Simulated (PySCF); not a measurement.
**Electronic absorption of phenylboronic acid**

Species: phenylboronic acid, C₆H₇BO₂.
Cartesian coordinates in Å at the PBE0-D3(BJ)/def2-SVP level; atoms count from 1:
```xyz
16
C6H7BO2 angstrom
O      2.471   -1.195   -0.808
B      1.902   -0.019   -0.432
O      2.715    1.064   -0.261
C      0.346    0.021   -0.217
C     -0.409   -1.154   -0.361
C     -1.789   -1.150   -0.177
C     -2.446    0.035    0.155
C     -1.717    1.214    0.301
C     -0.336    1.200    0.115
H      3.426   -1.107   -0.907
H      2.248    1.854    0.022
H      0.107   -2.081   -0.622
H     -2.359   -2.076   -0.293
H     -3.529    0.040    0.299
H     -2.226    2.146    0.559
H      0.211    2.142    0.233
```

Computed, not measured: PySCF 2.14.0, density-fitted response routines, TDDFT CAM-B3LYP/def2-SVPD, vertical, gas phase, core orbitals frozen in the response.

Problem. What does the calculation give for the low-lying excited states?

Solution. 

```csv
state,E (eV),λ (nm),f,"main configurations (H = HOMO, L = LUMO)"
S1,5.27,235.2,0.0078,"H→L (38%), H-1→L (27%), H-1→L+2 (19%)"
S2,5.87,211.1,0.104,"H-1→L (43%), H→L (34%), H→L+2 (13%)"
S3,6.81,181.9,0.012,"H-1→L+1 (71%), H→L+1 (15%)"
S4,6.85,180.9,0.233,"H→L+1 (32%), H→L+2 (20%), H-1→L+2 (18%)"
S5,6.86,180.9,0.171,"H→L+1 (39%), H→L+2 (16%), H-1→L+1 (12%)"
S6,6.89,179.8,0.717,"H-1→L+2 (43%), H→L+2 (32%), H→L (12%)"
S7,6.98,177.7,0.0032,H-2→L (97%)
S8,7.40,167.5,0.0000,H-4→L (90%)
S9,7.57,163.7,0.0001,H-2→L+2 (86%)
```

Triplets (Tamm–Dancoff): T1 3.94 eV, H-1→L (34%), H→L (32%), H→L+2 (16%); T2 4.55 eV, H→L (49%), H-1→L (39%); T3 4.70 eV, H→L+2 (45%), H-1→L+2 (24%), H-1→L (18%); T4 5.17 eV, H-1→L+2 (55%), H→L+2 (35%).

The lowest singlet comes at 235 nm (509 kJ/mol) in the ultraviolet; it is weak; its leading configuration is HOMO→LUMO (38%). The strongest level in the table is S6 at 6.89 eV (180 nm, f = 0.717). S4/S5 lie within about 0.01 eV of each other. Löwdin shares by element: HOMO carbon 76% or more (atoms not listed hold the other 24%); LUMO carbon 48% or more, boron 11% (atoms not listed hold the other 41%). Orbital energies (eV): HOMO-3 -10.92, HOMO-2 -10.62, HOMO-1 -8.65, HOMO -8.59, LUMO 0.13, LUMO+1 0.61, LUMO+2 0.74. The listed states span 2.30 eV, and the widest gap between neighbours is 0.94 eV (S2 to S3). The oscillator strengths of these states sum to 1.247; summed over the whole spectrum of an exact calculation they would give the number of electrons, 64 (Thomas–Reiche–Kuhn). No computed singlet lies in the visible range (380 to 750 nm); the lowest, at 235 nm, stands 2.01 eV above its violet end (3.26 eV). All these states lie below the vertical ionisation energy of 9.29 eV (ΔSCF). Orbitals of the list HOMO-3 to LUMO+2 that lie within 0.01 eV of each other are written together with a slash and their weights summed (≥ marks a lower bound); for degenerate orbitals outside that list single weights are arbitrary. Singlets were solved by full linear response, triplets in the Tamm–Dancoff approximation. The highest level found (7.66 eV, f 0.029 so far) is left out, since the window may have cut off a degenerate partner.

One conformer stands for the species.

Run time: the TDDFT CAM-B3LYP/def2-SVPD run behind this (16 atoms in its input) took 3.6 min of wall time on one thread (processor not recorded).
